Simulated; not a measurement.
Intended: Br3In, charge -1, doublet, at a GFN2-xTB geometry (such geometries of metal compounds can be far from the true shape) (a state made from the parent by changing its charge; the spin is typed, not shown lowest) (all electrons, no relativity) (a gas-phase anion, which may not be bound at this level), BLYP/STO-3G.

Here is a job for the program.
Input:
```yaml
crystal:
  periodic: [false, false, false]
  atoms:
    - {symbol: In, position_ang: [-0.24213934, 0.26632762, 0.54429888]}
    - {symbol: Br, position_ang: [-1.91918111, -1.62269899, -0.42487162]}
    - {symbol: Br, position_ang: [0.10708824, 2.14779252, -1.36837256]}
    - {symbol: Br, position_ang: [2.15108795, -0.89795219, 1.03122575]}
basis:
  gaussian:
    orbitals_basis: STO-3G
hamiltonian:
  xc: blyp
total_charge: -1
magnetization: {spin_polarized: true, initial_magnetization: 1}
```

The log (banner, timings and long lists left out):

```
Error: YAML parse error: error: line 10 column 5: unknown field `orbitals_basis`, expected one of orbitals, fitting, final_grid, nuclear_model, ghost_atoms, point_charges, symmetry_tolerance_ang, pivot_positions_ang, initial_orbitals, maximum_overlap, occupation
  --> <input>:10:5
   |
 8 | basis:
 9 |   gaussian:
10 |     orbitals_basis: STO-3G
   |     ^ unknown field `orbitals_basis`, expected one of orbitals, fitting, final_grid, nuclear_model, ghost_atoms, point_charges, symmetry_tolerance_ang, pivot_positions_ang, initial_orbitals, maximum_overlap, occupation
11 | hamiltonian:
12 |   xc: blyp
   |
```

### Question
What went wrong, and how is it mended?

### Answer
A key is misspelt. The program stops before any SCF cycle: `Error: YAML parse error: error: line 10 column 5: unknown field 'orbitals_basis', expected one of orbitals, fitting, final_grid, nuclear_model, ghost_atoms, point_charges, symmetry_tolerance_ang, pivot_positions_ang, initial_orbitals, maximum_overlap, occupati`. Mend: orbitals.
Input:
```diff
   gaussian:
-    orbitals_basis: STO-3G
+    orbitals: STO-3G
 hamiltonian:
```
The mended run converges to -13322.44327 Eh.
